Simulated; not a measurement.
Program: an electronic-structure code.

input.yaml

```yaml
crystal:
  periodic: [false, false, false]
  atoms:
    - { symbol: F, position_ang: [0.355909, -2.277967, 0.867718] }
    - { symbol: B, position_ang: [0.246217, -1.036292, 0.42865] }
    - { symbol: O, position_ang: [1.071706, 0.031012, 0.507033] }
    - { symbol: Si, position_ang: [-0.413517, 0.560284, -0.392929] }
    - { symbol: H, position_ang: [-0.084623, 1.001545, -1.786238] }
    - { symbol: H, position_ang: [-1.133693, 1.657317, 0.329666] }
basis:
  gaussian: { orbitals: "6-31G*" }
hamiltonian:
  xc: pbe
  dispersion: d4
neb:
  order_check: false
  images: 8
  f_tol: 0.05
  max_iterations: 8
  climbing: false
  final_atoms:
    - { symbol: F, position_ang: [0.355909, -2.277967, 0.867718] }
    - { symbol: B, position_ang: [0.246217, -1.036292, 0.42865] }
    - { symbol: O, position_ang: [1.071706, 0.031012, 0.507033] }
    - { symbol: Si, position_ang: [-0.413517, 0.560284, -0.392929] }
    - { symbol: H, position_ang: [-0.084623, 1.001545, -1.786238] }
    - { symbol: H, position_ang: [-1.133693, 1.657317, 0.329666] }
  initial_path: idpp
```

Command:

```bash
$ dft run input.yaml --threads 1 --pin off --max-ram 2048MiB --backend cpu --events-out ev --progress --plain --runs-dir out
```

Problem. What happens when this is run?

Solution. The program refused the input.

```
Error: invalid value for `neb.final_atoms`: is identical to crystal.atoms — the two endpoints must differ for a path to exist
```

The PBE-D4/6-31G* path search behind this (6 atoms in its input) lasted 0.02 s of wall time on one thread of Arm Neoverse V2. The host was shared, so the time is rough. The program was a development build.
